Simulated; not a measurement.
Reaction (isomerisation): `O[SiH]1C[CH2][AlH]1` → `[CH2]1O[SiH2][CH2][AlH]1`

Calculated with an electronic-structure code (gas phase, PBE0-D4/def2-TZVP geometries, no zero-point term in ΔE). CCSD(T)/CBS adds triple-zeta CCSD(T) − MP2 to the extrapolated MP2 energy (def2 sets, frozen cores). DFT in def2-TZVPP. B3LYP here is the variant with VWN-RPA as its local correlation; programs differ in this. One conformer a species, not always the lowest.

`O[SiH]1C[CH2][AlH]1`:

Cartesian coordinates in Å:
```
O 2.271 0.448 -0.547
Si 1.075 0.388 0.606
C -0.671 0.785 -0.060
C -1.227 -0.576 -0.563
Al -0.111 -1.741 0.587
H 2.647 1.309 -0.738
H 1.462 1.291 1.737
H -0.728 1.588 -0.803
H -1.246 1.125 0.812
H -2.318 -0.640 -0.561
H -0.908 -0.745 -1.600
H -0.246 -3.233 1.131
```

`[CH2]1O[SiH2][CH2][AlH]1`:

Cartesian coordinates in Å:
```
C 1.389 -0.818 -0.396
O 0.418 -1.381 0.502
Si -1.103 -0.723 0.554
C -0.881 1.108 0.286
Al 0.858 1.083 -0.615
H 1.405 -1.391 -1.334
H 2.379 -0.961 0.051
H -1.676 -1.131 1.862
H -1.952 -1.276 -0.544
H -0.795 1.642 1.239
H -1.685 1.579 -0.285
H 1.643 2.268 -1.321
```

(1) Is it downhill or uphill in electronic energy at CCSD(T)/CBS, and by how much? (Best estimate.)

(2) What do these levels give: PBE0-D4, B3LYP-D4, B2PLYP, PBE0, B3LYP, MP2/def2-TZVPP, CCSD/def2-TZVPP, HF/def2-QZVPP, MP2/def2-QZVPP, SCS-MP2/def2-QZVPP, MP2/CBS(def2), CCSD/CBS(def2)? (Estimate.)

Largest T1 diagnostic among the species: 0.012.

Results:

(1) The program gave: Downhill: ΔE = -0.35 eV.

(2) Computed: PBE0-D4 -0.29, B3LYP-D4 -0.42, B2PLYP -0.40, PBE0 -0.28, B3LYP -0.40, MP2/def2-TZVPP -0.37, CCSD/def2-TZVPP -0.37, HF/def2-QZVPP -0.51, MP2/def2-QZVPP -0.37, SCS-MP2/def2-QZVPP -0.40, MP2/CBS(def2) -0.36, CCSD/CBS(def2) -0.36 eV.

From PBE to PBE0 (25 % exact exchange), in def2-TZVPP and without D4, ΔE moves by −0.03 eV. In def2-TZVPP, CCSD(T) changes the Hartree–Fock value by +0.14 eV (the triples alone add +0.01 eV) and MP2 changes it by +0.13 eV.

Wall-clock times of runs on species here (12 atoms): PBE0-D4/def2-TZVPP single point (2 runs), 1.4 to 5.5 s each; B3LYP-D4/def2-TZVPP single point (2 runs), 2.1 to 8 s each; MP2/def2-QZVPP single point (2 runs), 9.5 to 44 s each; PBE0-D4/def2-TZVP relaxation (2 runs), 14 to 46 s each; CCSD(T)/def2-TZVPP single point (2 runs), 45 s to 3.1 min each; PBE0-D4/def2-TZVP vibrational analysis, 3.5 min. They ran on 4 threads of AMD EPYC 9R45 or Arm Neoverse V1 (where recorded). Some hosts were shared with other jobs. The program was a development build.
